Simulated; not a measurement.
Reactions of Br₂GaHO (`[OH][Ga]([Br])[Br]`).

Isolated molecules relaxed with PBE0-D4/def2-TZVP; ΔE leaves out vibrations. CCSD(T)/CBS is the MP2 limit (def2-TZVPP, def2-QZVPP) plus CCSD(T) − MP2 in def2-TZVPP, frozen cores. This one scheme is used for every species. Functionals use def2-TZVPP. Elements past krypton have def2 core potentials. For Br, Ga, Hf outer-core shells are correlated without core-valence functions, which leaves a few kJ/mol of doubt a bond. Scalar relativity is left out up to krypton. Each species was taken in one conformer, which may not be the lowest.

```json
{"reaction": "`[OH][Ga]([Br])[Br]` + `CCB(Cl)Cl` → `[OH][Ga]([Cl])[Br]` + `CCB(Cl)Br`", "ωB97M-V (kcal/mol)": "5.4", "LDA (SPW92) (kcal/mol)": "5.4"}
{"reaction": "`[OH][Ga]([Br])[Br]` + `N[Si](N)(N)F` → `[NH2][Ga]([Br])[Br]` + `N[Si](N)(O)F`", "ωB97M-V (kcal/mol)": "-9.8", "LDA (SPW92) (kcal/mol)": "-9.6"}
{"reaction": "`[OH][Ga]([Br])[Br]` + H₂ → `[Br][GaH][Br]` + H₂O", "ωB97M-V (kcal/mol)": "7.0", "LDA (SPW92) (kcal/mol)": "6.3"}
{"reaction": "`[OH][Ga]([Br])[Br]` + `CB(O)C=O` → `[CH3][Ga]([Br])[Br]` + `O=CB(O)O`", "ωB97M-V (kcal/mol)": "-19.0", "LDA (SPW92) (kcal/mol)": "-19.7"}
{"reaction": "`[OH][Ga]([Br])[Br]` + `[OH][Hf]([OH])([F])[Cl]` → `[OH][Ga]([OH])[Br]` + `[OH][Hf]([F])([Cl])[Br]`", "ωB97M-V (kcal/mol)": "10.2", "LDA (SPW92) (kcal/mol)": "9.5"}
```

Question: Give the CCSD(T)/CBS values in the same order. (Estimate.)

Answer: Computed: 4.6, -10.7, 7.5, -18.8, 8.9 kcal/mol.

Largest T1 diagnostic: 0.015, for `[OH][Hf]([OH])([F])[Cl]`.

Wall-clock times of runs on species here (2 to 11 atoms): CCSD(T)/def2-QZVPP single point (3 runs), 0.15 to 14 s each on 2 threads, plus one NVIDIA H100 GPU for one of the runs; CCSD(T)/def2-TZVPP single point (16 runs), 0.1 s to 4.5 min each on 2 to 4 threads. They ran on various AMD EPYC, Arm Neoverse and Intel Xeon processors (where recorded). Some hosts and some GPUs were shared, and the program was a development build.
